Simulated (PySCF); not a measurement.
Species: C₆H₁₀O₂.
Numbering: `[O:1]=[C:2]1[CH2:3][CH2:4][CH:5]([OH:6])[CH2:7][CH2:8]1` (hydrogens: H9, H10 on C3; H11, H12 on C4; H13 on C5; H14 on O6; H15, H16 on C7; H17, H18 on C8)

Cartesian coordinates in Å at the GFN2-xTB level; atoms count from 1:
```
atom  x, y, z in Å
O1     2.1068   -1.8213    0.5547
C2     1.2692   -1.0816    0.1047
C3     1.5325    0.3609   -0.2483
C4     0.5150    1.2898    0.4181
C5    -0.9146    0.8728    0.0742
O6    -1.0982    1.0506   -1.3157
C7    -1.1514   -0.5794    0.5023
C8    -0.1505   -1.5148   -0.1799
H9     1.4324    0.4646   -1.3309
H10    2.5478    0.6320    0.0429
H11    0.6387    1.2661    1.5018
H12    0.6800    2.3109    0.0727
H13   -1.6161    1.5252    0.6224
H14   -1.9899    0.7740   -1.5509
H15   -2.1698   -0.8847    0.2452
H16   -1.0452   -0.6488    1.5861
H17   -0.2966   -2.5439    0.1506
H18   -0.2987   -1.4661   -1.2616
```

Computed, not measured: CAM-B3LYP/def2-SVPD in PySCF (dipole) on a GFN2-xTB geometry, gas phase.

Take the most abundant isotopes and a rigid rotor. The values belong to one conformer with, in the numbering `[O:1]=[C:2]1[CH2:3][CH2:4][CH:5]([OH:6])[CH2:7][CH2:8]1`, C4–C5–O6–H 179°, O1–C2–C3–C4 -127°, C2–C3–C4–C5 -55°, C3–C4–C5–O6 -65°, C4–C5–C7–C8 -58°.

Question: What are A, B and C (GHz)?

Answer: Ia = 140.52, Ib = 295.77, Ic = 358.22 u·Å²; 505379 MHz·u·Å²/I gives 3597, 1709 and 1411 MHz, that is A = 3.5966, B = 1.7087, C = 1.4108 GHz.

Question: Classify the top.

Answer: An asymmetric top: κ = (2 × 1709 − 3597 − 1411)/(3597 − 1411) = -0.73.

Question: Is it planar, by Δ = Ic − Ia − Ib?

Answer: Not planar: Δ = Ic − Ia − Ib = -78.06 u·Å². For a rigid frame Δ = −2 Σ m c², so Σ m c² = 39.03 u·Å² lies off the ab plane: 12.26 from hydrogen and 26.77 from heavier atoms. The atom farthest from that plane is 1.69 Å away.

Question: Give the other two planar moments, Paa and Pbb, and the rms extents of the mass along the axes.

Answer: Paa = Σ m a² = (Ib + Ic − Ia)/2 = 256.73 and Pbb = Σ m b² = (Ia + Ic − Ib)/2 = 101.49 u·Å². With the mass M = 114.07 u, the rms extents √(P/M) along a, b and c are 1.50, 0.94, 0.58 Å.

Question: Where do the levels up to J = 3 lie, in cm⁻¹?

Answer: Above 0(0,0):
J = 1: 1(0,1) 0.1041, 1(1,1) 0.1670, 1(1,0) 0.1770
J = 2: 2(0,2) 0.3111, 2(1,2) 0.3652, 2(1,1) 0.3950, 2(2,1) 0.5839, 2(2,0) 0.5850
J = 3: 3(0,3) 0.6190, 3(1,3) 0.6618, 3(1,2) 0.7214, 3(2,2) 0.8961, 3(2,1) 0.9014, 3(3,1) 1.2364, 3(3,0) 1.2365

Question: Which types of transition are allowed, and where do some lines up to J = 2 fall?

Answer: The dipole components are |μa| = 3.62 D, |μb| = 1.15 D, |μc| = 0.62 D. The squared components, which scale the intensities, stand as 1.00 : 0.10 : 0.03 (a : b : c). Some lines, for components of 0.1 D or more:

```tsv
type	branch	J(Ka,Kc)	MHz	lower level (cm⁻¹)
a	Q	2(1,1) ← 2(1,2)	894	0.365
c	Q	2(1,2) ← 2(0,2)	1622	0.311
c	Q	1(1,1) ← 1(0,1)	1888	0.104
b	Q	1(1,0) ← 1(0,1)	2186	0.104
b	R	1(1,1) ← 0(0,0)	5007	0.000
c	R	1(1,0) ← 0(0,0)	5305	0.000
c	Q	2(2,1) ← 2(1,1)	5664	0.395
b	Q	2(2,0) ← 2(1,1)	5696	0.395
a	R	2(0,2) ← 1(0,1)	6206	0.104
a	R	2(1,1) ← 1(1,0)	6537	0.177
b	Q	2(2,1) ← 2(1,2)	6557	0.365
b	R	2(2,1) ← 1(1,0)	12201	0.177
c	R	2(2,0) ← 1(1,0)	12233	0.177
c	R	2(2,1) ← 1(1,1)	12498	0.167
```

No GFN2-xTB frequencies stand behind this structure, so it isn't proved a minimum. Zero-point vibration and centrifugal distortion are left out.

Cost: the TDDFT CAM-B3LYP/def2-SVPD run behind this (18 atoms in its input) took 90 s (wall time) on one thread of Intel Xeon Platinum 8259CL, with a peak memory of 1.1 GiB. The host was shared, so the time is rough.
